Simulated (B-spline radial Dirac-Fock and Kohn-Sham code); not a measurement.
# How the binding energies of Bh²⁺ add up

System: the Bh²⁺ ion in the configuration [Rn] 5f14 6d4 7s1 (predicted ground configuration); nuclear rms radius 5.9733 fm (A = 270).

Model: ΔSCF Dirac-Fock with Breit, self-energy and vacuum polarisation, finite nucleus, configuration average. Program: a radial atomic solver. Correlation and solid-state effects are left out. Energies are counted from the vacuum level. Subshells whose hole state is unreliable or did not converge are left out.

All terms are in eV, carry their sign (relaxation lowers the binding energy) and add up to the binding energy; ⟨r⟩ is the mean radius of the orbital in the initial state.

```csv
subshell,−ε (Koopmans),relaxation,Breit,self-energy,vacuum polarisation,binding energy,⟨r⟩ (bohr)
1s,170259.6,-124.06,-828.09,-655.06,210.11,168862.5,0.011
2s,34073.1,-74.38,-112.43,-120.57,38.57,33804.3,0.044
2p1/2,33042.2,-81.77,-187.30,-22.03,8.05,32759.1,0.035
2p3/2,24645.3,-71.45,-85.31,-11.02,-1.03,24476.5,0.047
3s,9120.9,-43.85,-23.85,-28.10,9.26,9034.3,0.116
3p1/2,8639.9,-45.99,-39.78,-5.93,2.16,8550.3,0.108
3p3/2,6615.6,-40.33,-16.96,-3.18,-0.33,6554.8,0.130
3d3/2,5879.8,-44.74,-16.36,1.48,-0.37,5819.8,0.111
3d5/2,5516.6,-43.06,-10.90,0.62,-0.34,5462.9,0.117
4s,2597.9,-22.71,-6.03,-7.90,2.63,2563.9,0.249
4p1/2,2368.1,-23.11,-10.17,-1.53,0.60,2333.9,0.245
4p3/2,1796.5,-20.10,-3.65,-0.79,-0.12,1771.9,0.285
4d3/2,1439.7,-20.74,-3.11,0.46,-0.12,1416.1,0.277
4d5/2,1342.5,-19.94,-1.71,0.24,-0.11,1321.0,0.289
4f5/2,873.5,-21.44,-0.49,0.47,-0.09,851.9,0.269
4f7/2,845.8,-21.01,0.15,0.36,-0.09,825.2,0.274
5s,671.6,-10.60,-1.52,-2.21,0.74,658.0,0.501
5p1/2,570.6,-10.29,-2.53,-0.37,0.16,557.6,0.512
5p3/2,415.2,-8.46,-0.72,-0.17,-0.04,405.8,0.593
5d3/2,266.4,-7.74,-0.48,0.15,-0.04,258.2,0.637
5d5/2,243.2,-7.26,-0.15,0.09,-0.03,235.9,0.664
5f5/2,69.30,-5.54,0.13,0.10,-0.02,63.97,0.815
5f7/2,64.99,-5.31,0.22,0.09,-0.02,59.97,0.836
6p1/2,95.97,-2.70,-0.45,-0.06,0.03,92.78,1.152
6p3/2,65.60,-1.75,-0.08,-0.01,-0.01,63.75,1.393
6d,26.23,-0.78,0.00,0.02,-0.01,25.47,2.003
7s,25.54,-0.27,-0.04,-0.07,0.03,25.18,2.645
```

For the deepest level, K (1s), the Breit terms make up -0.490 % of the binding energy, QED -0.263 % and orbital relaxation -0.073 %.

Going to the tabulated ground configuration of the next ion removes an electron from Q1 (7s), computed at 25.18 eV. NIST lists 26.7 ± 0.5 eV as the ionisation energy of this species (semi-empirical), +1.52 eV from the computed value. Where a p, d or f shell is open in either ion the computed value averages over both j values and all terms, while the table refers to the lowest levels; that difference holds spin-orbit splitting (largest in heavy or highly charged ions), term energies where several electrons share open shells, and correlation, and it can reach 10 % or more.
